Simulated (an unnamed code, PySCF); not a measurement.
Complex: GeH4 (SMILES [GeH4]) (first 5 atoms) with CH4S (SMILES CS); geometry from B3LYP-D3(BJ)/def2-TZVP, rigid monomers moved along the line of their centres of mass till Ge1···S7 is 3.37 Å.
(charge 0, multiplicity 1):
```xyz
11

Ge     0.0000     0.1343     0.1620
H     -1.5239     0.2853     0.2258
H      0.4184    -1.2362     0.7158
H      0.6810     1.2449     0.9731
H      0.4596     0.2324    -1.3049
C      1.0754    -0.2571     3.6201
S     -0.7356    -0.1848     3.4371
H      1.5454    -0.6564     2.7237
H      1.4064     0.7702     3.7616
H      1.3607    -0.8428     4.4913
H     -0.9367    -1.4993     3.2511
```

Interaction energies are E(AB) − E(A) − E(B) at the monomers' geometry in the complex; basis-set methods are counterpoise corrected. Rows marked so take none.

Rows in 3-21G, 6-31G* carry no dispersion term and start afresh at each structure (6-31G* with six Cartesian d functions); the Pople sets are all-electron and without relativity.

The values were computed with the unnamed code (Gaussian orbitals); PySCF for 3-21G rows, 6-31G* rows, the dispersion terms.

One of these levels gives 3.95 kcal/mol for the interaction energy. Which?
A) BP86/6-31G* (no counterpoise)
B) B3LYP/3-21G (no counterpoise)
C) PBE-D3(BJ)/def2-TZVPPD
D) HF/def2-TZVPPD

D, HF/def2-TZVPPD. The others give -1.23 (PBE-D3(BJ)/def2-TZVPPD), 1.97 (BP86/6-31G* (no counterpoise)), -0.59 (B3LYP/3-21G (no counterpoise))

The unnamed code is a first-principles code.
